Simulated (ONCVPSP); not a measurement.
Ac (Z = 89), ONCV: configuration errors across variants

| Property | Result |
| --- | --- |
| Element | Ac |
| Generator | ONCVPSP 4.0.1 |
| Type | optimised norm-conserving Vanderbilt (ONCV) |
| Functional | LDA (Perdew-Wang 92) |
| Relativity | fully relativistic |
| Frozen core | [Xe] 4f14 5d10 |
| Valence charge | 11 |
| Reference configuration | 6s2 6p6 6d1 7s1.75 7p0.25 |
| Partial waves | 6s+7s: rc 3.00 bohr, ncon 3, nbas 6, qcut 5.1 1/bohr, 2 projectors; 6p+7p: rc 3.35 bohr, ncon 3, nbas 6, qcut 5 1/bohr, 3 projectors, debl 0.8 Ha; 6d: rc 3.70 bohr, ncon 4, nbas 9, qcut 3.6 1/bohr, 3 projectors, debl 2.5 Ha; f scattering state at 0.46 Ha: rc 3.80 bohr, ncon 4, nbas 7, qcut 2.6 1/bohr, 2 projectors, debl 3.9 Ha |
| Local potential | polynomial inside 2.05 bohr (lpopt 5, dvloc0 0 Ha) |
| Core correction | polynomial model core, fcfact 0.65 |

Open shells are filled in proportion to 2j + 1.

In the f channel the program set the typed energies aside and used -0.006, 3.894 Ha (j = l + 1/2; the other j can differ).

All-electron excitation energies from the reference (eV): (1) 6s2 6p6 6d1 7s2 7p0 -0.699; (2) 6s2 6p6 6d1 7s1 7p0 5.750; (3) 6s2 6p6 6d1 7s0 7p0 17.258; (4) 6s2 6p6 6d1 7s0 7p1 9.334.

Errors AE − PS in meV (a dash: test not solved or not reliable):

```tsv
change	(1)	(2)	(3)	(4)	bound ghosts	GHOST(+) flags above zero
base	0.0	-0.7	-5.9	-3.6	none	s, p3/2
s: qcut 4.2; p: qcut 4.1; d: qcut 2.9; f: qcut 2.1	-0.1	-1.0	-9.5	-5.8	none	s, d5/2, d3/2
s: qcut 5; p: qcut 4.9; d: qcut 3.5; f: qcut 2.5	0.0	-0.7	-6.2	-3.8	none	s, p3/2, f7/2, f5/2
s: qcut 5.6; p: qcut 5.5; d: qcut 4; f: qcut 2.9	0.0	-0.6	-4.7	-2.8	none	s, p3/2
s: qcut 6.3; p: qcut 6.2; d: qcut 4.5; f: qcut 3.2	0.0	-0.6	-4.6	-2.7	none	s, f7/2, f5/2
s: qcut 7.2; p: qcut 7.1; d: qcut 5.1; f: qcut 3.7	0.0	-0.5	-4.4	-2.6	none	s, p3/2, f7/2, f5/2
```

(1) Give the same row for: s: qcut 3.6; p: qcut 3.5; d: qcut 2.5; f: qcut 1.8.

Answers

(1) -0.1, -1.5, -15, -8.8; bound ghosts: none; GHOST(+) flags above zero: s, p3/2, d5/2, d3/2.

Timing: 7 timed runs behind this took 15 to 18 s of wall time each (median 16 s), on one thread (processor not recorded).
